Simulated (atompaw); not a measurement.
# Pseudopotential generation for Lr (Z = 103): PAW (atompaw), PBE, scalar-relativistic.

atompaw 4.2.0.5 was run on this input:

```
Lr 103
GGA-PBE scalarrelativistic loggrid 2001 logderivrange -8 5 326
7 7 6 5 0 0
7 1 0
6 2 0
0 0 0
c
c
c
c
c
v
v
c
c
c
c
v
v
c
c
c
v
c
v
3
2.25 1.60 2.00 1.70
n
n
y
0.05
n
y
-0.65
n
custom rrkj vanderbiltortho besselshape
4 -0.5 ultrasoft
1.85
2.25
2.10
2.25
2.00
2.25
1.40
1.40
PWSCFOUT
UPFDX 0.0125d0 UPFXMIN -7.d0 UPFZMESH 103.d0
END
```

Command:

```bash
atompaw < Lr.input > Lr.log
```

The program printed (summary file):

```
Completed calculations for Lr (AE)

 Exchange-correlation type: GGA, Perdew-Burke-Ernzerhof

 Radial integration grid is logarithmic
 r0 =   6.7864219E-05 h =   6.9900146E-03   n =      2001 rmax =   8.0000000E+01

 Scalar relativistic calculation

 AEatom converged in  50 iterations
   nz     = 103.00
   delta  =       2.153056694656E-14

 All Electron Orbital energies:
  n  l      occupancy      energy
  1  0      2.0000000E+00 -1.1345176E+04
  2  0      2.0000000E+00 -2.2202443E+03
  3  0      2.0000000E+00 -5.8029152E+02
  4  0      2.0000000E+00 -1.5757696E+02
  5  0      2.0000000E+00 -3.7313606E+01
  6  0      2.0000000E+00 -5.8123703E+00
  7  0      2.0000000E+00 -8.4318872E-01
  2  1      6.0000000E+00 -1.7518176E+03
  3  1      6.0000000E+00 -4.5369201E+02
  4  1      6.0000000E+00 -1.1651949E+02
  5  1      6.0000000E+00 -2.4054692E+01
  6  1      6.0000000E+00 -2.7733084E+00
  7  1      0.0000000E+00 -4.3690179E-01
  3  2      1.0000000E+01 -3.6415934E+02
  4  2      1.0000000E+01 -8.2391051E+01
  5  2      1.0000000E+01 -1.2200598E+01
  6  2      0.0000000E+00 -5.8955053E-01
  4  3      1.4000000E+01 -4.8552226E+01
  5  3      1.4000000E+01 -1.4491538E+00

 Total energy
   Total                    :   -75098.14717074479267

 ---
 Completed calculations for Lr (SC)

 Exchange-correlation type: GGA, Perdew-Burke-Ernzerhof

 Radial integration grid is logarithmic
 r0 =   6.7864219E-05 h =   6.9900146E-03   n =      2001 rmax =   8.0000000E+01

 Scalar relativistic calculation

 SCatom converged in   4 iterations
   nz     = 103.00
   delta  =       4.279599227969E-16

 Valence Electron Orbital energies:
  n  l      occupancy      energy
   6  0      2.0000000E+00 -5.8123703E+00
   7  0      2.0000000E+00 -8.4318873E-01
   6  1      6.0000000E+00 -2.7733084E+00
   7  1      0.0000000E+00 -4.3690179E-01
   6  2      0.0000000E+00 -5.8955053E-01
   5  3      1.4000000E+01 -1.4491538E+00

 Total energy
   Total                    :   -75098.14717066739104
   Valence                  :    -1561.86769024823161

 PAW parameters:
       lmax =            3
         rc =    2.2639024757291017
        irc =         1491
   rc_shape =    1.6073182792417926
    rc_vloc =    2.0102438908677676
    rc_core =    1.7116876789072364
   Vloc: Non norm-conserving form with l= 4;e=  -5.0000E-01
   Projector type: RRKJ pseudization + Vanderbilt ortho.
   Bessel compensation charge shape zeroed at   1.6073E+00

 Number of basis functions     8
 No.   n  nodes  l      Energy         Cp coeff         Occ
  1    6    5    0   -0.5812370E+01 -0.2759853E+01  0.2000000E+01
  2    7    6    0   -0.8431887E+00 -0.2839892E+01  0.2000000E+01
  3    6    4    1   -0.2773308E+01 -0.2903538E+01  0.6000000E+01
  4    7    5    1   -0.4369018E+00 -0.8303972E+01  0.0000000E+00
  5    6    3    2   -0.5895505E+00  0.7041157E+04  0.0000000E+00
  6  999    4    2    0.5000000E-01  0.1397115E+04  0.0000000E+00
  7    5    1    3   -0.1449154E+01  0.2084132E+03  0.1400000E+02
  8  999    2    3   -0.6500000E+00  0.2012071E+03  0.0000000E+00

 Eigenvalues of overlap operator (in the basis of projectors):
    1        2.67824048E-03
    2        4.19022765E-02
    3        4.57371116E-01
    4        1.65300376E+00
    5        1.16069627E+01
    6        2.49906150E+01
    7        1.98945746E+05
    8        4.84306817E+09

 Orbital leakage outside PAW augmentation regions
   orb  is_core?  %out_of_sphere
   1 0    T           0.00
   2 0    T           0.00
   3 0    T           0.00
   4 0    T           0.00
   5 0    T           0.00
   6 0    F           0.96
   7 0    F          82.30
   2 1    T           0.00
   3 1    T           0.00
   4 1    T           0.00
   5 1    T           0.00
   6 1    F           8.09
   7 1    F          95.42
   3 2    T           0.00
   4 2    T           0.00
   5 2    T           0.00
   6 2    F          57.60
   4 3    T           0.00
   5 3    F           1.80

 Summary of PAW energies
   Total valence energy     :  -1561.86596385542975
   Smooth energy            :    304.56792731083237
   One center               :  -1866.43389116626213
   Smooth kinetic           :    149.73124071571928
   Vloc energy              :     73.15795814476810
   Smooth exch-corr         :    -33.12516270968493
   One-center xc            :  -1131.99046260424484
```

The run took about 46 s on one core of a shared server CPU.
